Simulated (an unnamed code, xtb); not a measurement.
One start, two levels: C2H6Si3, drawn as [SiH2]=[SiH][C@@H]1C=[SiH]1.

```xyz
11

Si    -0.0612     1.0706    -1.8894
Si    -1.0993    -1.1188     1.0983
C      0.5354    -1.5787     0.5191
C      0.3290    -0.2694     1.2243
Si     0.4359     1.2068     0.0763
H      0.0483     2.2507    -2.7595
H     -0.5311    -0.2103    -2.4375
H     -2.5394    -1.3367     1.2977
H      1.1924    -2.2859     0.0252
H      0.7750    -0.2194     2.2386
H      0.9152     2.4912     0.6070
```
Charge 0, spin multiplicity 1.

With GFN2-xTB in xtb the first stationary point (minimum) lies 51.8 kcal/mol below the start; the intended bonds are there; point group C1.

### Question
What does PBE0/def2-TZVP, restricted in the unnamed code give from the same start?

### Answer
A different structure: the first stationary point (minimum) lies 60.5 kcal/mol below the start; it rearranges (lost Si2–C4); point group C1.
Distances (Å): Si1–Si5 2.146, Si1–H6 1.478, Si1–H7 1.478, Si2–C3 1.871, Si2–H8 1.530, C3–C4 1.353, C3–H9 1.090, C4–Si5 1.841, C4–H10 1.094, Si5–H11 1.480; angles (°): Si5–Si1–H6 120.8, Si5–Si1–H7 123.3, H6–Si1–H7 115.3, C3–Si2–H8 96.0, Si2–C3–C4 117.5, Si2–C3–H9 124.1, C4–C3–H9 118.4, C3–C4–Si5 126.9, C3–C4–H10 117.3, Si5–C4–H10 115.8, Si1–Si5–C4 124.7, Si1–Si5–H11 119.2, C4–Si5–H11 115.6. PBE0: Another start of this set ends 52.2 kcal/mol lower at this level (bonds 3 C–H, 4 C–Si, 3 H–Si, 2 Si–Si; C1). Bonds are judged by distance (1.2 times the sum of covalent radii, 1.32 for bridging hydrogen, 1.5 where pieces are held stiffly; atoms across a flat four-ring of two O, N, S or halogen bridges, and doubly bridged s-block atoms, are not joined).
